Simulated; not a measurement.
Reactions of C$_{2}$H$_{9}$BOSi, SMILES `CCBO[SiH3]`.

Calculated with an electronic-structure code (gas phase, PBE0-D4/def2-TZVP geometries, no zero-point term in ΔE). CCSD(T)/CBS is the MP2 limit (def2-TZVPP, def2-QZVPP) plus CCSD(T) − MP2 in def2-TZVPP, frozen cores. This one scheme is used for every species. Functionals use def2-TZVPP. B3LYP here is the variant with VWN-RPA as its local correlation; programs differ in this. One conformer a species, not always the lowest.

```csv
reaction,ωB97M-V (kJ/mol),B3LYP-D4 (kJ/mol),MP2/CBS(def2) (kJ/mol),CCSD(T)/CBS(def2) (kJ/mol)
`CCBO[SiH3]` + `OB(O)Cl` → `OB(Cl)O[SiH3]` + `CCBO`,-4,-4,-4,-4
`CCBO[SiH3]` + H₂S → `[SiH3]S` + `CCBO`,29,33,29,30
`CCBO[SiH3]` + `N[SiH](Cl)Cl` → `[SiH3]N[SiH](Cl)Cl` + `CCBO`,30,32,30,30
`CCBO[SiH3]` + `SB(Cl)Cl` → `[SiH3]OBS` + `CCB(Cl)Cl`,-14,-15,-14,-15
`CCBO[SiH3]` + `BO` → `CCBBO` + `O[SiH3]`,173,173,176,171
`CCBO[SiH3]` + `C[SiH](N)S` → `C[SiH](S)N[SiH3]` + `CCBO`,26,27,26,27
`CCBO[SiH3]` + `NC(N)O` → `NC(O)N[SiH3]` + `CCBO`,36,38,39,38
`CCBO[SiH3]` + `CNC` → `CN(C)[SiH3]` + `CCBO`,39,41,39,41
`CCBO[SiH3]` + H₂S → `CCBS` + `O[SiH3]`,47,49,40,45
`CCBO[SiH3]` + `OB(F)F` → `CCOB(F)F` + `BO[SiH3]`,81,76,88,83
```

Largest T1 diagnostic: 0.014, for `BO`.

Wall times of runs on species here: PBE0-D4/def2-TZVP vibrational analysis (21 runs), 2.9 s to 4.3 min each. They ran on 2 to 4 threads of various AMD EPYC, Arm Neoverse and Intel Xeon processors (where recorded). Some shared hosts; development build.
